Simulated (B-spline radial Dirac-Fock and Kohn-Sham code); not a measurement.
# Relative intensities of the L2 lines, Rn to No

Model: independent-particle radiative and Coulomb Auger rates from relativistic LDA hole-state orbitals, with Dirac-Fock energies. Program: a B-spline atomic structure program. Each entry is the share of the radiative L2 rate in per cent; values in brackets are the Scofield rates tabulated in xraylib.

```tsv
Z	element	Lη	Lβ1	Lγ5	Lγ1	radiative width (eV)
86	Rn	2.08 (2.14)	77.9 (77.7)	0.552 (0.564)	16.5 (16.6)	3.01
87	Fr	2.08 (2.14)	77.6 (77.5)	0.555 (0.567)	16.6 (16.7)	3.19
88	Ra	2.08 (2.14)	77.3 (77.2)	0.558 (0.569)	16.7 (16.8)	3.38
89	Ac	2.08 (2.14)	77.0 (76.9)	0.561 (0.572)	16.8 (16.9)	3.58
90	Th	2.08 (2.14)	76.7 (76.6)	0.564 (0.575)	16.9 (17.0)	3.79
91	Pa	2.09 (2.14)	76.5 (76.4)	0.568 (0.578)	17.1 (17.2)	4.01
92	U	2.09 (2.15)	76.3 (76.2)	0.571 (0.582)	17.2 (17.3)	4.24
93	Np	2.09 (2.15)	76.1 (76.0)	0.575 (0.585)	17.3 (17.4)	4.47
94	Pu	2.10 (2.15)	75.9 (75.8)	0.578 (0.589)	17.4 (17.5)	4.72
95	Am	2.10 (2.16)	75.7 (75.6)	0.582 (0.593)	17.5 (17.6)	4.97
96	Cm	2.11 (2.16)	75.5 (75.3)	0.586 (0.596)	17.6 (17.7)	5.24
97	Bk	2.12 (2.17)	75.3 (75.1)	0.590 (0.601)	17.7 (17.8)	5.52
98	Cf	2.12 (2.17)	75.1 (75.0)	0.594 (0.605)	17.8 (17.9)	5.81
99	Es	2.13 (2.18)	74.9 (74.8)	0.598 (0.609)	17.9 (18.0)	6.11
100	Fm	2.14 (2.19)	74.7 (74.6)	0.603 (0.614)	18.0 (18.1)	6.42
101	Md	2.15 (2.20)	74.5 (74.4)	0.607 (0.617)	18.1 (18.2)	6.75
102	No	2.15 (2.21)	74.3 (74.2)	0.612 (0.622)	18.2 (18.3)	7.09
```

Values without a named source are computed, but for edge energies of neutral atoms, which are taken from tables.
